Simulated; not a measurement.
Ideal-gas functions of `[SiH3][O][AlH][Br]` at 800 K and 1 bar, from a frequency run at PBE0-D4/def2-TZVP.

Molar mass 155.0 g/mol, point group C1 (symmetry number 1), electronic degeneracy 1, moments of inertia 69.564, 523.878, 587.53 u Å². Harmonic wavenumbers (cm⁻¹, unscaled): 16, 36, 102, 197, 400, 461, 570, 670, 732, 735, 955, 957, 985, 1135, 2005, 2222, 2226, 2228.

Use S(trans) = R[1.5 ln M + 2.5 ln T − 1.1517]; rotational temperatures θ = 24.2544 K / I; S(rot) = R[ln(√π/σ · √(T³/θAθBθC)) + 1.5]; for each mode x = 1.438777 ν̃/T, S = R[x/(eˣ − 1) − ln(1 − e⁻ˣ)] and H = RT x/(eˣ − 1); 1 cm⁻¹ = 0.0119627 kJ/mol; R = 8.31446 J/(mol·K).

**Question.** By hand: the entropy, in J/(mol·K).

**Answer.** Translation 192.3. Rotation: θ = 0.3487, 0.0463, 0.0413 K, giving 131.0. Vibration, mode by mode: 37.82, 31.08, 22.43, 16.99, 11.23, 10.11, 8.46, 7.25, 6.60, 6.57, 4.77, 4.76, 4.57, 3.69, 1.07, 0.78, 0.77, 0.77, in all 179.7. Electronic 0.0. Sum 503.0 J/(mol·K).

**Question.** By hand: H − E and G − E in kJ/mol, counted from the electronic energy.

**Answer.** Zero-point energy ½ × 16632 × 0.0119627 = 99.5; thermal vibration 58.7; translation, rotation and pV give 4 RT = 26.6. H − E = 184.8 kJ/mol, and G − E = 184.8 − 800 × 503.0/1000 = -217.6 kJ/mol.

Vibration gives 36 % of the entropy, 91.3 J/(mol·K) of it from the modes under 150 cm⁻¹: soft modes count most, and the harmonic formula is weakest for them. The sum counts one conformer and one mirror image; others add a mixing term.

Wall times of runs on this molecule (8 atoms): PBE0-D4/def2-TZVP relaxation, 23 s; PBE0-D4/def2-TZVP vibrational analysis, 1.9 min. They ran on 4 threads of Arm Neoverse V2. The hosts were shared with other jobs. The program was a development build.
